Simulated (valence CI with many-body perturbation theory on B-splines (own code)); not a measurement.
Cn CVI: electric-dipole lines

Computed by configuration interaction combined with many-body perturbation theory (CI+MBPT): five valence electrons over a frozen Dirac-Fock core [He], a basis of 9 s, 9 p, 8 d, 6 f, 3 g, 1 h functions for each j, with the one-electron correlation potential Σ1, the two-electron term Σ2, the three-electron term Σ3, Breit, model QED; selected CI, second order for the rest (own B-spline code, finite nucleus).

No measured spectrum was set against this ion. As an estimate, large intervals hold to a few tenths of a per cent, small ones and those within an open d or f shell to about a per cent. Among the levels kept, up to 1700 cm⁻¹ of a level comes from second order outside the variational space, and about a tenth of that is noise between levels of different J, which matters for small intervals. The start configuration was taken from a lighter ion of the sequence.

Lines 101 to 150 of 264 in falling wavelength, among levels below 34160 eV, chosen from the strongest by gf and those to the six lowest levels. Wavelengths and rates use the calculated energies. Electric multipoles are in the length gauge, E1 and E2 with the static RPA response of the core. Weak lines are less certain than strong ones. Lines between different terms over intervals too small for the method are left out, as are lines whose strength nearly cancels. The highest levels of a list are the least certain.

Levels are named by their leading jj configuration (3d3/2^4 stands for four electrons in 3d with j = 3/2), which in mixed levels can hold well under half, so a name can repeat and another be missing. Letters in brackets count levels of one name in rising energy.

| λ vac (Å) | Upper | Lower | A (s⁻¹) | log gf | Branch % |
| --- | --- | --- | --- | --- | --- |
| 3.543 | (2s^2 2p1/2 2p3/2 3p3/2) J=5/2 [b] | (2s^2 2p1/2 2p3/2 3s) J=3/2 [b] | 7.49e+13 | -0.07 | 41.6 |
| 3.538 | (2s^2 2p1/2 2p3/2 3p3/2) J=3/2 [b] | (2s^2 2p1/2 2p3/2 3s) J=1/2 | 5.69e+13 | -0.37 | 32.4 |
| 3.529 | (2s^2 2p1/2 2p3/2 3p3/2) J=3/2 [b] | (2s^2 2p1/2 2p3/2 3s) J=5/2 | 1.08e+13 | -1.09 | 6.2 |
| 3.527 | (2s^2 2p1/2 2p3/2 3d3/2) J=1/2 [b] | (2s^2 2p1/2 2p3/2 3p1/2) J=3/2 [a] | 3.93e+13 | -0.83 | 0.3 |
| 3.526 | (2s^2 2p1/2 2p3/2 3p3/2) J=5/2 [b] | (2s^2 2p1/2 2p3/2 3s) J=5/2 | 7.57e+13 | -0.07 | 42.1 |
| 3.520 | (2s^2 2p1/2 2p3/2 3p3/2) J=3/2 [b] | (2s^2 2p1/2 2p3/2 3s) J=3/2 [a] | 6.15e+13 | -0.34 | 35.0 |
| 3.517 | (2s^2 2p1/2 2p3/2 3p3/2) J=5/2 [b] | (2s^2 2p1/2 2p3/2 3s) J=3/2 [a] | 3.94e+12 | -1.36 | 2.2 |
| 3.492 | (2s^2 2p1/2 2p3/2 3p3/2) J=1/2 [b] | (2s^2 2p1/2 2p3/2 3s) J=3/2 [b] | 1.15e+14 | -0.38 | 54.0 |
| 3.485 | (2s^2 2p1/2 2p3/2 3p3/2) J=1/2 [b] | (2s^2 2p1/2 2p3/2 3s) J=1/2 | 4.59e+13 | -0.78 | 21.6 |
| 2.859 | (2s^2 2p1/2^2 5s) J=1/2 | (2s^2 2p1/2^2 4p1/2) J=1/2 | 4.35e+13 | -0.97 | 5.0 |
| 2.791 | (2s^2 2p1/2^2 5p1/2) J=1/2 | (2s^2 2p1/2^2 4s) J=1/2 | 1.41e+14 | -0.48 | 21.4 |
| 1.908 | (2s^2 2p1/2^2 4p1/2) J=1/2 | (2s^2 2p1/2^2 3d3/2) J=3/2 | 2.18e+14 | -0.62 | 24.5 |
| 1.887 | (2s^2 2p1/2^2 4s) J=1/2 | (2s^2 2p1/2^2 3p3/2) J=3/2 | 5.67e+14 | -0.22 | 39.0 |
| 1.728 | (2s^2 2p1/2^2 4p3/2) J=3/2 | (2s^2 2p1/2^2 3d5/2) J=5/2 | 5.28e+13 | -1.02 | 28.6 |
| 1.716 | (2s^2 2p1/2 2p3/2 3p1/2) J=3/2 [b] | (2s^2 2p1/2^2 3d5/2) J=5/2 | 2.44e+13 | -1.37 | 19.3 |
| 1.714 | (2s^2 2p1/2^2 3p1/2) J=1/2 | (2s 2p1/2^2 2p3/2^2) J=1/2 | 1.41e+10 | -4.91 | 0.0 |
| 1.642 | (2s^2 2p1/2^2 4f5/2) J=5/2 | (2s^2 2p1/2^2 3d5/2) J=5/2 | 1.12e+14 | -0.57 | 5.9 |
| 1.615 | (2s^2 2p1/2^2 4f7/2) J=7/2 | (2s^2 2p1/2^2 3d5/2) J=5/2 | 1.72e+15 | 0.73 | 95.1 |
| 1.602 | (2s^2 2p1/2^2 3s) J=1/2 | (2s^2 2p1/2 2p3/2^2) J=1/2 | 2.33e+09 | -5.75 | 0.0 |
| 1.583 | (2s^2 2p1/2^2 4p3/2) J=3/2 | (2s^2 2p1/2^2 3d3/2) J=3/2 | 3.95e+12 | -2.23 | 2.1 |
| 1.576 | (2s^2 2p1/2^2 3s) J=1/2 | (2s^2 2p1/2 2p3/2^2) J=3/2 | 2.57e+09 | -5.72 | 0.0 |
| 1.540 | (2s^2 2p1/2^2 4d3/2) J=3/2 | (2s^2 2p1/2^2 3p3/2) J=3/2 | 1.62e+14 | -0.64 | 14.1 |
| 1.510 | (2s^2 2p1/2^2 4f5/2) J=5/2 | (2s^2 2p1/2^2 3d3/2) J=3/2 | 1.74e+15 | 0.55 | 91.8 |
| 1.488 | (2s^2 2p1/2^2 4d5/2) J=5/2 | (2s^2 2p1/2^2 3p3/2) J=3/2 | 8.58e+14 | 0.23 | 24.9 |
| 1.257 | (2s^2 2p1/2^2 4s) J=1/2 | (2s^2 2p1/2^2 3p1/2) J=1/2 | 1.37e+14 | -1.19 | 9.4 |
| 1.225 | (2s^2 2p1/2^2 4p1/2) J=1/2 | (2s^2 2p1/2^2 3s) J=1/2 | 6.61e+14 | -0.53 | 74.2 |
| 1.179 | (2s^2 2p3/2^3) J=3/2 | (2s 2p1/2^2 2p3/2^2) J=3/2 | 9.53e+12 | -2.10 | 30.2 |
| 1.179 | (2s^2 2p3/2^3) J=3/2 | (2s 2p1/2^2 2p3/2^2) J=1/2 | 2.34e+12 | -2.71 | 7.4 |
| 1.178 | (2s^2 2p1/2^2 3p3/2) J=3/2 | (2s 2p1/2^2 2p3/2^2) J=1/2 | 1.80e+10 | -4.82 | 0.0 |
| 1.157 | (2s^2 2p3/2^3) J=3/2 | (2s 2p1/2^2 2p3/2^2) J=5/2 | 2.54e+12 | -2.69 | 8.0 |
| 1.155 | (2s^2 2p1/2^2 3p3/2) J=3/2 | (2s 2p1/2^2 2p3/2^2) J=5/2 | 6.56e+10 | -4.28 | 0.0 |
| 1.141 | (2s^2 2p1/2^2 5p1/2) J=1/2 | (2s^2 2p1/2^2 3d3/2) J=3/2 | 8.62e+13 | -1.47 | 13.1 |
| 1.129 | (2s^2 2p1/2^2 5s) J=1/2 | (2s^2 2p1/2^2 3p3/2) J=3/2 | 2.42e+14 | -1.03 | 27.5 |
| 1.093 | (2s^2 2p1/2^2 4d3/2) J=3/2 | (2s^2 2p1/2^2 3p1/2) J=1/2 | 4.98e+14 | -0.45 | 43.2 |
| 1.091 | (2s^2 2p1/2^2 3d3/2) J=3/2 | (2s^2 2p1/2 2p3/2^2) J=1/2 | 2.24e+09 | -5.80 | 0.0 |
| 1.082 | (2s^2 2p1/2^2 4p3/2) J=3/2 | (2s^2 2p1/2^2 3s) J=1/2 | 8.61e+13 | -1.22 | 46.6 |
| 1.080 | (2s^2 2p1/2^2 3d3/2) J=3/2 | (2s^2 2p1/2 2p3/2^2) J=5/2 | 1.65e+09 | -5.94 | 0.0 |
| 1.079 | (2s^2 2p1/2^2 3d3/2) J=3/2 | (2s^2 2p1/2 2p3/2^2) J=3/2 | 8.20e+09 | -5.24 | 0.0 |
| 1.077 | (2s^2 2p1/2 2p3/2 3p1/2) J=3/2 [b] | (2s^2 2p1/2^2 3s) J=1/2 | 1.55e+13 | -1.97 | 12.3 |
| 1.059 | (2s 2p1/2 2p3/2^3) J=3/2 [a] | (2s^2 2p1/2 2p3/2^2) J=1/2 | 5.15e+12 | -2.46 | 0.5 |
| 1.055 | (2s 2p1/2^2 2p3/2^2) J=5/2 | (2s^2 2p1/2^2 2p3/2) J=3/2 | 2.98e+14 | -0.53 | 99.9 |
| 1.050 | (2s 2p1/2^2 2p3/2 3s) J=3/2 [a] | (2s^2 2p1/2^2 3s) J=1/2 | 8.39e+13 | -1.26 | 3.2 |
| 1.048 | (2s 2p1/2 2p3/2^3) J=3/2 [a] | (2s^2 2p1/2 2p3/2^2) J=5/2 | 3.83e+13 | -1.60 | 4.0 |
| 1.047 | (2s 2p1/2 2p3/2^3) J=3/2 [a] | (2s^2 2p1/2 2p3/2^2) J=3/2 | 8.91e+14 | -0.23 | 94.1 |
| 1.045 | (2s 2p1/2 2p3/2^3) J=5/2 | (2s^2 2p1/2 2p3/2^2) J=5/2 | 8.67e+14 | -0.07 | 92.9 |
| 1.044 | (2s 2p1/2 2p3/2^3) J=5/2 | (2s^2 2p1/2 2p3/2^2) J=3/2 | 6.00e+13 | -1.23 | 6.4 |
| 1.043 | (2p1/2^2 2p3/2^3) J=3/2 | (2s 2p1/2^2 2p3/2^2) J=3/2 | 1.84e+15 | 0.08 | 66.3 |
| 1.042 | (2p1/2^2 2p3/2^3) J=3/2 | (2s 2p1/2^2 2p3/2^2) J=1/2 | 4.51e+14 | -0.53 | 16.2 |
| 1.042 | (2s 2p1/2 2p3/2^3) J=3/2 [b] | (2s^2 2p1/2 2p3/2^2) J=1/2 | 6.01e+14 | -0.41 | 27.0 |
| 1.042 | (2s 2p1/2 2p3/2^3) J=1/2 | (2s^2 2p1/2 2p3/2^2) J=1/2 | 6.20e+14 | -0.70 | 27.6 |

Time and hardware: the calculation behind this took 3 min of wall time on one thread of AMD EPYC 7R43 (Zen 3). The host was shared, so the time is rough.
